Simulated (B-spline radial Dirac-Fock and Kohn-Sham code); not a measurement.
Method: relaxed Dirac-Fock hole states (ΔSCF) with Breit and QED corrections and a finite nucleus. Computed with a B-spline atomic structure program. Free neutral atoms.

Q: Order these X-ray lines by photon energy, lowest first.
A. Rn Lβ6
B. Ag Kα2
C. In Kα1
D. Nb Kα2
E. Pb Lγ6
F. Au Lγ4

A: A (13512.7 eV), F (14302.6 eV), E (15178.5 eV), D (16519.5 eV), B (21988.4 eV), C (24208.0 eV).
